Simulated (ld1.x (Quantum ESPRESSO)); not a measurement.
## californium (Cf): variants of one PAW potential

Base potential:

```
Element                 : californium (Cf)
Generator               : ld1.x (Quantum ESPRESSO) 7.5
Type                    : PAW
Functional              : PBE
Relativity              : scalar-relativistic
Frozen core             : [Xe] 4f14 5d10
Valence charge          : 20
Reference configuration : 5f10 6s2 6p6 6d0 7s1.5 7p0.5
Partial waves           : 6s (bound): rcut 1.65, rcutus 1.95 bohr; 7s (bound): rcut 1.65, rcutus 1.95 bohr; 6p (bound): rcut 2.15, rcutus 3.00 bohr; 7p (bound): rcut 2.15, rcutus 3.00 bohr; 6d (bound, empty): rcut 2.80, rcutus 3.90 bohr; 6d channel at 3.5 Ry: rcut 2.80, rcutus 3.90 bohr; 5f (bound): rcut 1.30, rcutus 1.50 bohr; 5f channel at 3.05 Ry: rcut 1.30, rcutus 1.50 bohr
Local potential         : all-electron potential smoothed inside 1.15 bohr (lloc = -1)
Core correction         : Bessel-smoothed model core inside 0.85 bohr
Augmentation charge     : BESSEL, radius 1.10 bohr
```

All-electron outer shells of the reference configuration (PBE, scalar-relativistic, ld1.x):

| shell | level (eV) | outermost node (bohr) | outermost maximum (bohr) |
| --- | --- | --- | --- |
| 5p | -263.12 | 0.37 | 0.63 |
| 5d | -127.37 | 0.39 | 0.71 |
| 6s | -57.26 | 0.69 | 1.18 |
| 6p | -25.09 | 0.79 | 1.44 |
| 5f | -5.00 | 0.38 | 0.87 |
| 7s | -4.56 | 1.56 | 3.25 |
| 6d | -1.41 | 0.95 | 2.38 |
| 7p | -1.29 | 2.04 | 4.97 |

Cutoffs, loose and tight: the cutoffs (Ry, on a coarse ladder) from which the occupation-weighted sum of valence levels, in a spherical-Bessel basis at the reference potential, stays within 10 and 1 mRy of its value at 400 Ry. They do not see the model core or the augmentation charge, which bear on the density cutoff. Test errors are all-electron minus pseudo excitation energies from the reference, over the configurations 5f10 6s2 6p6 6d0 7s2 7p0; 5f10 6s2 6p6 6d0 7s1 7p0; 5f10 6s2 6p6 6d0 7s0 7p0; 5f10 6s1 6p6 6d0 7s2 7p0; 5f10 6s2 6p6 6d0 7s0 7p2; 5f9 6s2 6p6 6d1 7s1 7p0; 5f8 6s2 6p6 6d0 7s0 7p0. A dash means not determined; rows that change the core or the reference have their own tests. The largest error is taken over the tests solved by every variant that gives reliable tests at all: 5f10 6s2 6p6 6d0 7s0 7p0; 5f10 6s2 6p6 6d0 7s1 7p0; 5f10 6s2 6p6 6d0 7s2 7p0.

A true bound ghost makes a file unfit for plane-wave use even where its test errors are small: the radial tests pick states by their node count and pass the ghost by. Where a test does run into it, the solver fails or the error is huge.

Cutoffs are not given where the Bessel-basis levels miss the radial ones by over 6 mRy, ghosts where they miss by over 20 mRy; a channel whose overlap is not positive is not tested.

On the changes marked as counting shells twice: ld1.x takes every shell without a wave as core, so the model core holds the marked electrons as well and exchange and correlation see them twice. This cancels in the reference configuration, but the file is broken for other ones, and its errors say nothing about a proper core correction.

A file whose overlap is not positive is unfit for use, and its test errors describe a broken file.

| change | outcome | cutoff, loose | cutoff, tight | bound ghosts | largest test error (meV) |
| --- | --- | --- | --- | --- | --- |
| base | generated, overlap not positive | – | – | not determined (overlap not positive) | -18 |
| waves 5f (bound): rcut 0.98, rcutus 1.04 bohr; 5f channel at 3.05 Ry: rcut 0.98, rcutus 1.04 bohr | generated, overlap not positive | – | – | not determined (overlap not positive) | -13 |
| local potential all-electron potential smoothed inside 1.55 bohr (lloc = -1) | generated, overlap not positive | – | – | not determined (overlap not positive) | -9.5 |
| waves 6d (bound): rcut 2.80, rcutus 4.90 bohr; 6d channel at 3.5 Ry: rcut 2.80, rcutus 4.90 bohr | generated, overlap not positive | – | – | d (s, p, f not tested, overlap not positive) | -18 |
| core correction Bessel-smoothed model core inside 1.70 bohr | generated, overlap not positive | – | – | not determined (overlap not positive) | -19 |
| waves 6s (bound): rcut 1.22, rcutus 1.30 bohr; 7s (bound): rcut 1.22, rcutus 1.30 bohr | generated, overlap not positive | – | – | s (p, f not tested, overlap not positive) | -16 |
| reference 5f9 6s2 6p6 6d1 7s2 7p0 | generated, overlap not positive | – | – | not determined (overlap not positive) | test run stopped at test 1 of 7 (negative rho) |
| augmentation BG, radius 1.50 bohr | generated, overlap not positive | – | – | not determined (overlap not positive) | -15 |
| type RRKJ; waves now 6s (bound): rc 1.95 bohr; 6p (bound): rc 3.00 bohr; 5f (bound): rc 1.50 bohr; 6d (bound): rc 3.90 bohr; local potential the d channel (7p, 7s counted twice) | generated, misses its reference levels by 0.71 eV | 100 Ry | 140 Ry | none | -2250 |
| local potential all-electron potential smoothed inside 2.34 bohr (lloc = -1) | generated, overlap not positive | – | – | not determined (overlap not positive) | -14 |
| functional PBEsol | generated, overlap not positive | – | – | not determined (overlap not positive) | -20 |

What comes out with this change to the base: core [Xe] 4f14 5d10 6s2, valence charge 18; reference 5f10 6p6 6d0 7s1.5 7p0; waves now 7s (bound): rcut 2.80, rcutus 3.15 bohr; 7s channel at 1.6 Ry: rcut 2.80, rcutus 3.15 bohr; 6p (bound): rcut 2.15, rcutus 2.85 bohr; 7p (bound): rcut 2.15, rcutus 2.85 bohr; 6d (bound): rcut 3.65, rcutus 4.45 bohr; 6d channel at 3.5 Ry: rcut 3.65, rcutus 4.45 bohr; 5f (bound): rcut 0.85, rcutus 1.00 bohr; 5f channel at 3.05 Ry: rcut 0.85, rcutus 1.00 bohr; local potential all-electron potential smoothed inside 3.50 bohr (lloc = -1); core correction Bessel-smoothed model core inside 0.65 bohr; augmentation BESSEL, radius 0.75 bohr?

outcome: failed: run_pseudo: Errors in PS-KS equation. Cause: the pseudo-atom solver did not find the valence states with the expected number of nodes, which is the usual sign of a ghost state.

Timing: 12 timed runs behind this (1 unconverged or failed) lasted 1.5 to 7.8 s of wall time each (median 4.2 s), on one thread (processor not recorded).
